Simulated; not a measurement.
Geometry optimisation, UKS B3LYP/def2-SVP.

input.yaml

```yaml
crystal:
  periodic: [false, false, false]
  atoms:
    - { symbol: W, position_ang: [0.0, 0.0, 0.0] }
    - { symbol: F, position_ang: [0.0, 0.0, 2.1] }
    - { symbol: H, position_ang: [1.72, 0.0, 0.0] }
    - { symbol: F, position_ang: [0.0, 1.85, 0.0] }
    - { symbol: H, position_ang: [-1.72, 0.0, 0.0] }
    - { symbol: H, position_ang: [0.0, -1.72, 0.0] }
    - { symbol: H, position_ang: [0.0, 0.0, -1.72] }
    - { symbol: "N", position_ang: [0.0, 0.0, 3.68] }
    - { symbol: H, position_ang: [-0.496, -0.7725, 4.21] }
    - { symbol: H, position_ang: [0.496, 0.7725, 4.21] }
magnetization:
  spin_polarized: true
  initial_magnetization: 1
basis:
  gaussian: { orbitals: def2-SVP }
hamiltonian:
  xc: b3lyp
relax:
  f_tol: 0.15
  max_steps: 25
  restrain:
    - { distance: [1, 7], at: 2.48, k: 30.0 }
    - { distance: [0, 1], at: 1.85, k: 30.0 }
```

Run as:

```bash
$ dft run input.yaml --threads 4 --pin off --max-ram 5120MiB --backend cpu --events-out ev --progress --plain --runs-dir out
```

Question: Where does it end, and by what steps?

Answer: It did not converge within its limit. The restraints hold the end off the free minimum; the threshold counts their pulls, which the force column leaves out. Restrained pairs: F2–N8 (1.58 → 2.49 Å), W1–F2 (2.10 → 1.86 Å). After 24 steps the energy has fallen by 6.048 eV (the restraints' own energy left out); H6 moved furthest, 1.53 Å.

```json
{"step": "0", "energy less start (eV)": "0.0000", "largest force component (eV/Å)": "4.875", "accepted": "yes"}
{"step": "1", "energy less start (eV)": "-1.0920", "largest force component (eV/Å)": "2.206", "accepted": "yes"}
{"step": "2", "energy less start (eV)": "-1.5624", "largest force component (eV/Å)": "2.053", "accepted": "yes"}
{"step": "3", "energy less start (eV)": "-2.8816", "largest force component (eV/Å)": "2.413", "accepted": "yes"}
{"step": "4", "energy less start (eV)": "-4.0370", "largest force component (eV/Å)": "1.570", "accepted": "yes"}
{"step": "5", "energy less start (eV)": "-4.8061", "largest force component (eV/Å)": "1.826", "accepted": "yes"}
{"step": "6", "energy less start (eV)": "-5.2406", "largest force component (eV/Å)": "0.883", "accepted": "yes"}
{"step": "7", "energy less start (eV)": "-5.3822", "largest force component (eV/Å)": "0.627", "accepted": "yes"}
{"step": "8", "energy less start (eV)": "-5.4403", "largest force component (eV/Å)": "0.739", "accepted": "yes"}
{"step": "9", "energy less start (eV)": "-5.4714", "largest force component (eV/Å)": "1.059", "accepted": "yes"}
{"step": "10", "energy less start (eV)": "-5.5018", "largest force component (eV/Å)": "0.512", "accepted": "yes"}
{"step": "11", "energy less start (eV)": "-5.5604", "largest force component (eV/Å)": "0.776", "accepted": "yes"}
{"step": "12", "energy less start (eV)": "-5.6315", "largest force component (eV/Å)": "0.687", "accepted": "yes"}
{"step": "13", "energy less start (eV)": "-5.7589", "largest force component (eV/Å)": "0.874", "accepted": "yes"}
{"step": "14", "energy less start (eV)": "-5.8701", "largest force component (eV/Å)": "1.000", "accepted": "yes"}
{"step": "15", "energy less start (eV)": "-5.9246", "largest force component (eV/Å)": "1.172", "accepted": "yes"}
{"step": "16", "energy less start (eV)": "-5.9615", "largest force component (eV/Å)": "0.733", "accepted": "yes"}
{"step": "17", "energy less start (eV)": "-5.9664", "largest force component (eV/Å)": "0.629", "accepted": "yes"}
{"step": "18", "energy less start (eV)": "-5.9900", "largest force component (eV/Å)": "0.335", "accepted": "yes"}
{"step": "19", "energy less start (eV)": "-6.0031", "largest force component (eV/Å)": "0.371", "accepted": "yes"}
{"step": "20", "energy less start (eV)": "-6.0320", "largest force component (eV/Å)": "0.399", "accepted": "no"}
{"step": "21", "energy less start (eV)": "-6.0143", "largest force component (eV/Å)": "0.470", "accepted": "yes"}
{"step": "22", "energy less start (eV)": "-6.0288", "largest force component (eV/Å)": "0.326", "accepted": "yes"}
{"step": "23", "energy less start (eV)": "-6.0433", "largest force component (eV/Å)": "0.468", "accepted": "yes"}
{"step": "24", "energy less start (eV)": "-6.0482", "largest force component (eV/Å)": "1.253", "accepted": "yes"}
```

```xyz
10
Properties=species:S:1:pos:R:3
W 0.049 0.004 0.314
F -0.287 -0.855 1.932
H 1.710 -0.320 0.047
F -0.052 1.874 0.375
H -0.972 -1.205 -0.240
H 0.494 -0.781 -1.098
H -0.868 0.334 -1.047
N 0.104 0.703 3.835
H -0.860 0.407 4.073
H 0.681 -0.029 4.289
```

Run time: 74 s on 4 threads of Arm Neoverse V1, on a shared host, peak memory 0.33 GiB.
